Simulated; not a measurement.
C$_{3}$H$_{12}$AlN, triplet, geometry from GFN2-xTB (such geometries of metal compounds can be far from the true shape) (a higher spin typed on purpose: for a closed-shell molecule this is an excited state); BCCD/6-31G*.

The program was given this input:
Input:
```yaml
crystal:
  periodic: [false, false, false]
  atoms:
    - {symbol: Al, position_ang: [0.81356626, 1.36163868, 0.78662404]}
    - {symbol: H, position_ang: [2.21764177, 0.67308029, 0.37485736]}
    - {symbol: H, position_ang: [-0.51716751, 1.22694123, 1.99883333]}
    - {symbol: H, position_ang: [0.90272358, 0.52152248, 2.27199629]}
    - {symbol: C, position_ang: [0.30701776, -0.29210610, -1.58312928]}
    - {symbol: N, position_ang: [-0.22216297, -0.29253438, -0.23009154]}
    - {symbol: C, position_ang: [-1.66044059, -0.09487296, -0.26399794]}
    - {symbol: C, position_ang: [0.10593015, -1.54259734, 0.42991302]}
    - {symbol: H, position_ang: [-0.11512304, -1.10272099, -2.18760537]}
    - {symbol: H, position_ang: [1.38955887, -0.39847419, -1.53894685]}
    - {symbol: H, position_ang: [0.07977545, 0.66413217, -2.05575179]}
    - {symbol: H, position_ang: [-2.04864497, -0.09838585, 0.75317308]}
    - {symbol: H, position_ang: [-2.16599994, -0.87447886, -0.84565974]}
    - {symbol: H, position_ang: [-1.87575582, 0.87779813, -0.70786795]}
    - {symbol: H, position_ang: [-0.27655174, -2.40925879, -0.12169005]}
    - {symbol: H, position_ang: [1.18913326, -1.61606145, 0.51350198]}
    - {symbol: H, position_ang: [-0.31585418, -1.54019797, 1.43297298]}
basis:
  gaussian:
    orbitals: 6-31G*
magnetization: {spin_polarized: true, initial_magnetization: 2}
correlation: {method: bccd}
```

It wrote (shortened):

```
Functional definition: HF
1120 factors; integrals over basis functions are off by at most 7.7e-4 eV
mean field evaluation 1: about -11338.1532 eV, gradient 1.9e1 eV
mean field evaluation 2: about -11338.2487 eV, gradient 1.9e1 eV
mean field evaluation 4: about -11341.0157 eV, gradient 2.4e0 eV
mean field evaluation 8: about -11341.0710 eV, gradient 1.7e-1 eV
mean field evaluation 16: about -11340.6565 eV, gradient 5.3e0 eV
mean field evaluation 32: about -11337.8511 eV, gradient 8.6e-2 eV
mean field evaluation 64: about -11337.8469 eV, gradient 4.4e-1 eV
mean field -11341.07204196 eV, -416.7767102872 hartree, gradient 2.0e-6 eV, S^2 2.022528; 1 other end points of the search recorded, 0 dependent functions left out
determinant -11341.07204196 eV, -416.7767102872 hartree, with singles and doubles -11359.68732864 eV, -417.4608094548 hartree
determinant -11337.85208812 eV, -416.6583791664 hartree, with singles and doubles -11356.87218219 eV, -417.3573547311 hartree
9 core orbitals not correlated
reference -11341.07204196 eV, -416.7767102872 hartree; 17, 15 occupied and 77, 79 virtual orbitals, 1120 factors
second order -16.79403512 eV of doubles, -0.00000000 eV of singles
cycle   1  -18.59242908 eV  change    2.3e-2 eV  update   7.8e-3
cycle   2  -18.58789071 eV  change    4.5e-3 eV  update   2.2e-3
cycle   3  -18.58710511 eV  change    7.9e-4 eV  update   1.3e-3
cycle   4  -18.58687419 eV  change    2.3e-4 eV  update   7.4e-4
cycle   5  -18.58704760 eV  change   -1.7e-4 eV  update   3.4e-4
cycle   6  -18.58733937 eV  change   -2.9e-4 eV  update   1.4e-4
cycle   7  -18.58732268 eV  change    1.7e-5 eV  update   6.3e-5
cycle   8  -18.58732589 eV  change   -3.2e-6 eV  update   3.0e-5
Total energy: -11359.65936785 eV, -417.4597819149 hartree
```
